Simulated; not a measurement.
`O=CO[SiH2]CO` → `O=COCO` + `[SiH2]`  (silylene formation by 1,1-elimination)

Gas-phase electronic energies from the program, PBE0-D4/def2-TZVP geometries. CCSD(T)/CBS adds triple-zeta CCSD(T) − MP2 to the extrapolated MP2 energy (def2 sets, frozen cores). This one scheme is used for every species. One conformer a species, not always the lowest.

`O=CO[SiH2]CO`:

Z-matrix (Å, degrees):
```
Si
C 1 1.879
O 1 1.704 2 111.1
H 1 1.478 2 110.8 3 -113.5
H 1 1.480 2 112.1 3 121.8
O 2 1.421 1 105.7 3 162.7
H 2 1.096 1 109.2 3 -76.1
H 2 1.099 1 110.0 3 41.7
C 3 1.327 1 119.4 2 60.5
H 6 0.960 2 108.9 1 170.2
O 9 1.199 3 124.7 1 -3.2
H 9 1.100 3 111.3 1 177.0
```

`O=COCO`:

```xyz
9

O    -1.433   -0.039    0.946
C    -1.305    0.479   -0.130
O    -0.169    0.580   -0.805
C     0.982    0.036   -0.121
O     0.909   -1.324    0.033
H    -2.127    0.936   -0.699
H     1.819    0.265   -0.776
H     1.070    0.567    0.832
H     0.255   -1.499    0.720
```

`[SiH2]`:

Z-matrix (Å, degrees):
```
Si
H 1 1.525
H 1 1.525 2 91.2
```

| level | ΔE (eV) |
| --- | --- |
| MP2/def2-TZVPP | 3.66 |
| SCS-MP2/def2-QZVPP | 3.62 |

Task: What does CCSD(T)/CBS give? (An estimate is asked.)

Result: Computed: +3.52 eV. The listed levels differ from it by 0.14, 0.10 eV.

Largest T1 diagnostic among the species: 0.015.

In def2-TZVPP, CCSD(T) changes the Hartree–Fock value by +0.05 eV (the triples alone add +0.02 eV) and MP2 changes it by +0.31 eV. The D4 term adds +0.13 eV with B3LYP and +0.07 eV with PBE0; it sums over pairs of atoms, weighted by their polarisabilities, and B3LYP, whose exchange is more repulsive, gets the larger term. From PBE to PBE0 (25 % exact exchange), in def2-TZVPP and without D4, ΔE moves by +0.13 eV.

B3LYP here is the variant with VWN-RPA as its local correlation; programs differ in this.

CCSD(T)/CBS has its own doubt, a few kJ/mol and more with outer-core shells, so smaller differences from it don't rank the levels.

Wall times of runs on species here (3 to 12 atoms): CCSD(T)/def2-QZVPP single point, 2.1 s on 2 threads; PBE0-D4/def2-TZVPP single point (3 runs), 0.25 to 6 s each on 2 to 4 threads; MP2/def2-QZVPP single point (2 runs), 27 to 44 s each on 2 to 4 threads; PBE0-D4/def2-TZVP relaxation (3 runs), 1.3 to 57 s each on 2 to 4 threads; PBE0-D4/def2-TZVP vibrational analysis (2 runs), 0.9 s to 4.2 min each on 2 threads; CCSD(T)/def2-TZVPP single point (3 runs), 0.35 s to 5.6 min each on 2 to 4 threads. They ran on Arm Neoverse V2 or Intel Xeon Platinum 8259CL (where recorded). Some hosts were shared, and the program was a development build.
